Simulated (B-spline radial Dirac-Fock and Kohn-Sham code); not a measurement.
Binding energies of Cm⁶⁵⁺

System: the Cm⁶⁵⁺ ion in the configuration [Ar] 3d10 4s2 4p1; nuclear rms radius 5.8153 fm (A = 247).

Input of the calculation (task.json; shells as n, l, electrons):

```json
{"items": [{
  "Z": 96,
  "q": 65,
  "cfg": [[1, 0, 2], [2, 0, 2], [2, 1, 6], [3, 0, 2], [3, 1, 6], [3, 2, 10], [4, 0, 2], [4, 1, 1]],
  "A": 247,
  "rrms": 5.8153,
  "do": ["binding"]
}]}
```

Command: `python xray_run.py task.json out`

Calculated with a radial B-spline solver, using Dirac-Fock (average of configuration) total-energy differences with a finite nucleus, the Breit interaction including its frequency dependence, and self-energy and vacuum-polarisation corrections. Correlation energy is missing from these numbers. Energies are counted from the vacuum level.

All terms are in eV, carry their sign (relaxation lowers the binding energy) and add up to the binding energy; ⟨r⟩ is the mean radius of the orbital in the initial state.

```tsv
subshell	−ε (Koopmans)	relaxation	Breit	self-energy	vacuum polarisation	binding energy	⟨r⟩ (bohr)
1s	133391.2	-62.58	-556.40	-407.07	108.35	132473.6	0.013
2s	28833.7	-22.72	-72.07	-68.94	17.80	28687.7	0.053
2p1/2	27977.6	-28.08	-118.28	-7.69	2.46	27826.0	0.043
2p3/2	23211.2	-22.07	-61.52	-6.56	-0.50	23120.5	0.053
3s	10302.6	-4.13	-16.47	-16.89	4.36	10269.4	0.135
3p1/2	9922.5	-5.12	-26.60	-2.41	0.68	9889.0	0.127
3p3/2	8752.3	-3.72	-13.51	-1.96	-0.16	8733.0	0.144
3d3/2	8188.9	-5.38	-12.26	0.90	-0.18	?	0.124
3d5/2	7955.5	-4.77	-8.50	0.32	-0.17	7942.4	0.129
4s	5044.8	-0.43	-5.75	-5.80	1.50	5034.3	0.269
4p	4623.0	-0.39	-5.99	-0.75	0.04	4615.9	0.288
```

Problem. Which binding energy belongs in the row of 3d3/2?

Solution. 8171.9 eV, the sum of the terms in that row (to rounding).

For the deepest level, K (1s), the Breit terms make up -0.420 % of the binding energy, QED -0.225 % and orbital relaxation -0.047 %.

Spin-orbit splittings: 2p 4705.5 eV, 3p 1156.1 eV, 3d 229.6 eV.

Going to the tabulated ground configuration of the next ion removes an electron from N2,3 (4p), computed at 4615.9 eV. NIST lists 4880 ± 30 eV as the ionisation energy of this species (theoretical), +264.07 eV from the computed value. Where a p, d or f shell is open in either ion the computed value averages over both j values and all terms, while the table refers to the lowest levels; that difference holds spin-orbit splitting (largest in heavy or highly charged ions), term energies where several electrons share open shells, and correlation, and it can reach 10 % or more.
